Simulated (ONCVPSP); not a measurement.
## uranium (U): one change to an ONCV potential, before and after

```json
{
 "Element": "U",
 "Generator": "ONCVPSP 4.0.1",
 "Type": "optimised norm-conserving Vanderbilt (ONCV)",
 "Functional": "PBE",
 "Relativity": "scalar-relativistic",
 "Frozen core": "[Xe] 4f14 5d10",
 "Valence charge": "14",
 "Reference configuration": "5f3 6s2 6p6 6d1 7s1 (charge +1)",
 "Partial waves": "6s+7s: rc 2.25 bohr, ncon 4, nbas 9, qcut 6.2 1/bohr, 2 projectors; 6p: rc 1.95 bohr, ncon 5, nbas 9, qcut 4.8 1/bohr, 2 projectors, debl 1.5 Ha; 6d: rc 3.45 bohr, ncon 3, nbas 7, qcut 5.4 1/bohr, 2 projectors, debl 2.2 Ha; 5f: rc 1.35 bohr, ncon 5, nbas 8, qcut 7.8 1/bohr, 2 projectors, debl 1.3 Ha",
 "Local potential": "polynomial inside 1.35 bohr (lpopt 5, dvloc0 6 Ha)",
 "Core correction": "Teter function, fcfact 3.25, rcfact 1.45"
}
```

Change: s: qcut 5.3.

Cutoffs: the cutoffs (Ha) at which the residual kinetic energy of the hardest occupied pseudo-wave falls to 1 and 0.1 mHa per electron; they do not see the model core or the augmentation charge, which bear on the density cutoff. Errors are all-electron minus pseudo energies relative to the spin-unpolarised reference configuration.

How do hardness, ghosts and transferability respond?

The potential gets neither clearly harder nor softer (128 Ha and 145 Ha → 128 Ha and 145 Ha); the f channel sets the loose cutoff, while the largest relative change is in s, which becomes softer; the errors of the 3 common tests hardly move; neither file shows a bound ghost.

```csv
quantity,base,changed
"cutoff, loose",128 Ha,128 Ha
"cutoff, tight",145 Ha,145 Ha
loose cutoff by channel,"s 12 Ha, p 19 Ha, d 4.7 Ha, f 128 Ha","s 10 Ha, p 19 Ha, d 4.7 Ha, f 128 Ha"
bound ghosts,none,none
GHOST(+) flags under 300 eV,"s at 16.8 eV, p at 127.1 eV","s at 19.8 eV, p at 127.1 eV"
tests with a reliable result,3 of 4,3 of 4
"error for 5f3 6s2 6p6 6d1 7s2, meV [ΔE -6.71 eV]",+3.3,+3.2
"error for 5f3 6s2 6p6 6d1 7s0, meV [ΔE 12.05 eV]",-6.9,-7.2
"error for 5f3 6s2 6p6 6d0 7s0, meV [ΔE 30.19 eV]",-22,-21
s: phases at 2.29 bohr within 0.05 rad from the reference energy up to (Ha; the scan ends near 5),0.6,0.6
p: phases at 1.98 bohr within 0.05 rad from the reference energy up to (Ha; the scan ends near 5),2.8,2.8
d: phases at 3.50 bohr within 0.05 rad from the reference energy up to (Ha; the scan ends near 5),3.1,3.1
f: phases at 1.37 bohr within 0.05 rad from the reference energy up to (Ha; the scan ends near 5),to the end of the scan,to the end of the scan
"rms error of d²Exc/dni dnj with the model core, mHa",1.53,1.60
```

The phases are scanned on a grid, which can step over a narrow ghost, so a range of agreement may be shorter than given.

Of two timed runs behind this, the shorter took 5 s of wall time and the longer 5.6 s, on one thread (processor not recorded).
